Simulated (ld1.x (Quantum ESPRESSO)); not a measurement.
# BP86 TM dataset for manganese, scalar-relativistic all-electron reference.

ld1.x (Quantum ESPRESSO) 7.5 input, shortened:

```
&input
   title='Mn', zed=25., rel=1, dft='BP', iswitch=3,
   config='[Ar] 3d5 4s1 4p1'
 /
 &inputp
   pseudotype=2, tm=.true., lloc=2,
   nlcc=.false.
 /
3
3S  1  0   2.00   0.00  1.10  1.10  0.0
3P  2  1   6.00   0.00  0.85  0.85  0.0
3D  3  2   5.00   0.00  1.10  1.10  0.0
 &test
   configts(1)='3s2 3p6 3d5 4s1 4p1'
 /
```

Occupied shells without a wave of their own: 4p, 4s. They enter only through the test configuration that unscreens the potential.

All-electron outer shells of the reference configuration (BP86, scalar-relativistic, ld1.x):

```tsv
shell	level (eV)	outermost node (bohr)	outermost maximum (bohr)
2s	-745.90	0.08	0.23
2p	-632.09	–	0.19
3s	-87.59	0.34	0.74
3p	-56.32	0.31	0.75
3d	-8.47	–	0.76
4s	-6.26	1.05	2.44
4p	-2.25	1.16	3.30
```

Calculated quality:

```json
{
  "Cutoffs needed": "160 Ry and 260 Ry (the cutoffs (Ry, on a coarse ladder) from which the occupation-weighted sum of valence levels, in a spherical-Bessel basis at the reference potential, stays within 10 and 1 mRy of its value at 400 Ry)",
  "Ghost test": "no extra level below or beside the all-electron valence levels (s, p, d, f tested) (spherical-Bessel basis up to 400 Ry, 20 bohr box)",
  "Largest excitation error": "-1700 meV (all-electron minus pseudo) for 3s2 3p6 3d3 4s0 4p0, out of 7 test configurations"
}
```

The potential misses its own reference levels by up to 0.4 eV.

Generation and tests took about 2.7 s on one core of a shared server CPU.
